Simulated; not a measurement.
The numbers below are computed, except where a source is named.
Correlation energies from several functionals, in hartree. Species: Re2+ [Xe] 4f14 5d5; C4+ [He]; Ca [Ar] 4s2; Mg2+ [Ne]. Level of theory: non-relativistic Kohn-Sham, PBE, spin-polarised, spherical densities, point nucleus (a radial shooting solver on a logarithmic mesh with Libxc functionals). Every spin shell is full or empty, so the densities are truly spherical. Functionals are evaluated on that one density, not self-consistently.

functional     Re2+        C4+        Ca      Mg2+
PW92        -7.5885   -0.17277   -1.5764  -0.81757
Wigner      -3.8549   -0.10707   -1.0191  -0.52803
Chachiyo    -7.5005   -0.16975   -1.5489  -0.80223
PBE         -4.4350  -0.046861  -0.77391  -0.37381
LYP         -3.9382  -0.050234  -0.83229  -0.41156
revTPSS     -4.4661  -0.050113  -0.79925  -0.38676
SCAN        -4.4751  -0.042852  -0.77301  -0.36468
B95         -5.4948  -0.063895  -0.91181  -0.43463

Run times: 4 timed runs behind this took 0.15 to 0.54 s of wall time each, on one thread (processor not recorded).
